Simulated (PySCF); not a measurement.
# Working with the constants of HAt⁺

UHF-CCSD(T) constants of HAt⁺, ²Π (doublet), unpaired electrons π ↑ (PySCF, scalar-relativistic core potentials, basis sets H cc-pVTZ, At cc-pVTZ-PP with ECP60; masses 1.0078 and 209.9871 u):

| Property | Result |
| --- | --- |
| ωe | 2102.6 cm⁻¹ |
| ωexe | 36.2 cm⁻¹ |
| Be | 5.706 cm⁻¹ |
| αe | 0.144 cm⁻¹ |

**Question.** What force constant and bond length do these constants imply?

**Answer.** Reduced mass μred = 1.0030 u; k = 5.8918×10⁻⁷·μred·ωe² (u, cm⁻¹, mdyn/Å) = 2.61 mdyn/Å; Re = √(16.8576/(μred·Be)) (u, cm⁻¹, Å) = 1.716 Å.

**Question.** Estimate the centrifugal constant D from the Kratzer relation and find the Dunham coefficient a1.

**Answer.** D = 4Be³/ωe² = 0.000168 cm⁻¹; a1 = −1 − αeωe/(6Be²) = -2.55.

Correlated steps freeze 4 core orbitals. Spin–orbit coupling is left out, which matters for elements this heavy, above all for dissociation energies. The state was picked by a PBE0 search and need not be the measured ground state.
